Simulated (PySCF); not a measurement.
Compound: C₄H₂BrOS (charge -1).
SMILES: `[S-]c1ccc(Br)o1`

Jobs on this species (9 atoms, 86 electrons) with PySCF (density fitting). Hardware of each: Intel Xeon 6975P-C, one thread, shared host. The host was shared with other jobs, so the times are rough. Peak memory is the resident size of the whole Python process, interpreter and libraries included.

```
                                                      level and settings                                                             work  basis functions  SCF cycles  wall time  peak memory
                                       CAM-B3LYP/def2-SVPD, grid level 4                      spin–spin couplings from 8 perturbed nuclei              187           ?          ?            ?
                                        PBE/def2-SVP, IEF-PCM chloroform                               shieldings, ring-centre shieldings              130          14      7.5 s     0.67 GiB
                                                           PBE0/pcSseg-1  shieldings, ring-centre shieldings, charges and field gradients              160          13       16 s     0.87 GiB
CAM-B3LYP/cc-pVDZ, damping 0.2 at the start, DIIS from the seventh cycle                      spin–spin couplings from 8 perturbed nuclei              125          15       30 s     0.86 GiB
                                 B97-D/STO-3G, IEF-PCM dimethylsulfoxide                               shieldings, ring-centre shieldings               54          14      3.2 s     0.54 GiB
```

Question: Fill in the missing figures.

Answer: 
- CAM-B3LYP/def2-SVPD, grid level 4; spin–spin couplings from 8 perturbed nuclei: 58 s, 0.95 GiB, 13 SCF cycles

Question: What do all jobs in the table cost together?

Answer: About 1.9 min; the longest takes about 51 % of that, and about 18 times as long as the shortest.
